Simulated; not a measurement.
C4H7ClSi can be A, `C=C1[SiH2]CC1Cl`, or B, `C=C=C([SiH3])CCl`.

Gas-phase electronic energies from the program, PBE0-D4/def2-TZVP geometries. CBS: MP2 limit from def2 TZ/QZ plus the TZ coupled-cluster correction, frozen cores. Functionals use def2-TZVPP. B3LYP here is the variant with VWN-RPA as its local correlation; programs differ in this. One conformer a species, not always the lowest.

(1) Which is lower in electronic energy at CCSD(T)/CBS, and by how much? (An estimate is asked.)

(2) Give E(B) − E(A) in kJ/mol with PBE0-D4, HF/def2-TZVPP, CCSD/def2-TZVPP, r2SCAN-D4, B3LYP, MP2/def2-TZVPP, B2PLYP. (Best estimate.)

Largest T1 diagnostic: 0.012.

Answers

(1) The calculation gave: A, by 62.1 kJ/mol.

(2) The calculation gave: PBE0-D4 67.9, HF/def2-TZVPP 36.7, CCSD/def2-TZVPP 58.1, r2SCAN-D4 57.1, B3LYP 39.1, MP2/def2-TZVPP 67.6, B2PLYP 48.9. None reverses the order clearly.

In def2-TZVPP, CCSD(T) changes the Hartree–Fock value by +22.3 kJ/mol (the triples alone add +1.0 kJ/mol) and MP2 changes it by +30.9 kJ/mol. From PBE to PBE0 (25 % exact exchange), in def2-TZVPP and without D4, E(B) − E(A) moves by +9.4 kJ/mol.

Wall times of runs on species here (13 atoms): PBE0-D4/def2-TZVPP single point (2 runs), 2 to 3.6 s each; PBE0-D4/def2-TZVP relaxation (2 runs), 19 to 34 s each. They ran on one NVIDIA H100 GPU, with 2 threads of AMD EPYC 7R13. The hosts and some GPUs were shared, so the times are rough. The program was a development build.
